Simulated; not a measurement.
Consider the ligand exchange at the Si–C bond: `[SiH3][C](=S)[GeH3]` + `C/N=C\N` → `C/N=C/N[SiH3]` + `S=[CH][GeH3]`.

Isolated molecules relaxed with PBE0-D4/def2-TZVP; ΔE leaves out vibrations. CBS: MP2 limit from def2 TZ/QZ plus the TZ coupled-cluster correction, frozen cores. Double bonds are as drawn, so ΔE can hold a change between cis and trans. Functionals use def2-TZVPP. B3LYP here is the variant with VWN-RPA as its local correlation; programs differ in this. For Ge outer-core shells are correlated without core-valence functions, which leaves a few kJ/mol of doubt a bond. Scalar relativity is left out up to krypton. One conformer a species, not always the lowest.

| level | ΔE (kJ/mol) | difference from CCSD(T)/CBS |
| --- | --- | --- |
| PBE-D4 | -55.6 | 7.9 |
| r2SCAN-D4 | -62.2 | 1.3 |
| PBE0-D4 | -60.5 | 3.0 |
| B3LYP-D4 | -65.0 | -1.5 |
| ωB97X-V | -66.8 | -3.3 |
| ωB97M-V | -66.7 | -3.2 |
| B2PLYP | -67.8 | -4.3 |
| PBE | -57.6 | 5.9 |
| r2SCAN | -62.3 | 1.2 |
| PBE0 | -62.3 | 1.2 |
| B3LYP | -68.5 | -5.0 |
| HF/def2-TZVPP | -82.3 | -18.8 |
| MP2/def2-TZVPP | -65.1 | -1.6 |
| SCS-MP2/def2-TZVPP | -68.4 | -4.9 |
| CCSD/def2-TZVPP | -69.1 | -5.6 |
| CCSD(T)/def2-TZVPP | -65.9 | -2.4 |
| HF/def2-QZVPP | -82.9 | -19.4 |
| MP2/def2-QZVPP | -64.0 | -0.5 |
| SCS-MP2/def2-QZVPP | -67.3 | -3.8 |
| HF/CBS(def2) | -83.0 | -19.5 |
| MP2/CBS(def2) | -62.7 | 0.8 |
| CCSD/CBS(def2) | -66.8 | -3.3 |
| CCSD(T)/CBS | -63.5 | 0 |

Largest T1 diagnostic among the species: 0.014.

In def2-TZVPP, CCSD(T) changes the Hartree–Fock value by +16.4 kJ/mol (the triples alone add +3.3 kJ/mol) and MP2 changes it by +17.2 kJ/mol. The D4 term adds +3.6 kJ/mol with B3LYP and +1.8 kJ/mol with PBE0; it sums over pairs of atoms, weighted by their polarisabilities, and B3LYP, whose exchange is more repulsive, gets the larger term. From PBE to PBE0 (25 % exact exchange), in def2-TZVPP and without D4, ΔE moves by −4.7 kJ/mol.

CCSD(T)/CBS has its own doubt, a few kJ/mol and more with outer-core shells, so smaller differences from it don't rank the levels.

Wall-clock times of runs on species here (7 to 13 atoms): PBE-D4/def2-TZVPP single point (4 runs), 2.3 to 3.1 s each; B3LYP-D4/def2-TZVPP single point (4 runs), 3.4 to 6 s each; wB97X-V/def2-TZVPP single point (4 runs), 6 to 10 s each; wB97M-V/def2-TZVPP single point (4 runs), 6.5 to 15 s each; PBE0-D4/def2-TZVP relaxation (4 runs), 20 to 96 s each; CCSD(T)/def2-TZVPP single point (4 runs), 33 s to 3.7 min each. They ran on 2 to 4 threads of Arm Neoverse V1 or Intel Xeon 6975P-C. The hosts were shared with other jobs. The program was a development build.
